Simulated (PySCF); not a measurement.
Species: (C6H5Sn)4Se6, charge 0, multiplicity 1, gas phase. Level: PBE0-D3(BJ)/def2-SVP // PBE-D3(BJ)/def2-SVP (PySCF). def2 core potentials replace the inner electrons of Sn. 1 Ha = 27.2114 eV.

```
state (all at the geometry of the parent)  total energy (Ha)
-----------------------------------------  -----------------
parent, N electrons                             -16188.45284
N − 1 electrons                                 -16188.16519
N + 1 electrons                                 -16188.49175
```

Task: Work out the vertical ionisation energy, the vertical electron affinity, and from them the chemical potential μ = −(IE + EA)/2, the hardness η = IE − EA and the electrophilicity μ²/(2η).

Result: IE = E(N − 1) − E(N) = 0.28765 Ha = 7.83 eV. EA = E(N) − E(N + 1) = 0.03891 Ha = 1.06 eV. Both are measured against an electron at rest far away. Fundamental gap IE − EA = 6.77 eV. The basis has no diffuse functions, which puts the anion too high, so the affinity is too small and the gap too large. μ = −(7.83 + 1.06)/2 = -4.45 eV. η = 6.77 eV. μ²/(2η) = 1.46 eV.
